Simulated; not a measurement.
Consider the ligand exchange at the Si–O bond: `O=CO[SiH2][SiH3]` + `OBO` → `OBO[SiH2][SiH3]` + `O=CO`.

Gas-phase electronic energies from the program, PBE0-D4/def2-TZVP geometries. CCSD(T)/CBS adds triple-zeta CCSD(T) − MP2 to the extrapolated MP2 energy (def2 sets, frozen cores). This one scheme is used for every species. One conformer a species, not always the lowest.

| species | CCSD/def2-TZVPP energy (Eh) |
| --- | --- |
| `O=CO[SiH2][SiH3]` | -770.01016 |
| `OBO` | -176.94148 |
| `OBO[SiH2][SiH3]` | -757.47095 |
| `O=CO` | -189.48288 |

Task: Work out ΔE.

Result: ΔE = (-757.47095) + (-189.48288) − (-770.01016) − (-176.94148) = -0.00219 Eh = -5.7 kJ/mol. CCSD(T)/CBS gives -3.2 kJ/mol.

Largest T1 diagnostic among the species: 0.016.

In def2-TZVPP, CCSD(T) changes the Hartree–Fock value by +5.9 kJ/mol (the triples alone add +1.4 kJ/mol) and MP2 changes it by +6.6 kJ/mol.

Wall-clock times of runs on species here: PBE0-D4/def2-TZVP vibrational analysis (3 runs), 51 s to 2.8 min each. They ran on 2 to 4 threads of various AMD EPYC, Arm Neoverse and Intel Xeon processors. Shared hosts; development build.
